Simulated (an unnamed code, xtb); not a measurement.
One start relaxed at several levels (xtb for GFN2-xTB, else the unnamed code in def2-TZVP with def2 ECPs; the unnamed code runs restricted): Au2Cl2, start arrangement: twisted.

```xyz
4

Au     0.1404    -1.3987    -0.7065
Au     0.9809     0.3830     1.1689
Cl    -0.2278    -0.2829    -2.7752
Cl    -0.8935     1.2986     2.3128
```
Charge 0, spin multiplicity 1.

Bonds are judged by distance (1.2 times the sum of covalent radii, 1.32 for bridging hydrogen, 1.5 where pieces are held stiffly; atoms across a flat four-ring of two O, N, S or halogen bridges, and doubly bridged s-block atoms, are not joined).

```json
[
 {"level": "GFN2-xTB", "first stationary point": "very flat minimum (lowest mode 5i cm⁻¹; its symmetry is not resolved)", "lowering from it (kcal/mol)": "0.0", "final structure": "network as at the start; a trans-bent chain Cl–Au–Au–Cl", "point group": "C2h", "Au–Au bonds (Å)": "2.642", "Au–Cl bonds (Å)": "2.253", "lowest mode (cm⁻¹)": "5i", "rough cost (core-s, shared machine)": "-"},
 {"level": "PBE0-D3(BJ)", "first stationary point": "very flat minimum (lowest mode 15 cm⁻¹; its symmetry is not resolved)", "lowering from it (kcal/mol)": "0.0", "final structure": "network as at the start; a trans-bent chain Cl–Au–Au–Cl", "point group": "C2h", "Au–Au bonds (Å)": "2.574", "Au–Cl bonds (Å)": "2.214", "lowest mode (cm⁻¹)": "15", "rough cost (core-s, shared machine)": "100"}
]
```

Spin–orbit coupling is left out, which matters for heavy atoms.
GFN2-xTB: Another start of this set ends 11.9 kcal/mol lower at this level (planar, 4 bonds (2 Au with 2 neighbours, 2 Cl with 2 neighbours); D2h).
PBE0-D3(BJ): Another start of this set ends 15.8 kcal/mol lower at this level (planar, 4 bonds (1 Au with 2 neighbours, 1 Au with 3 neighbours, 1 Cl with 1 neighbour, 1 Cl with 2 neighbours); Cs).
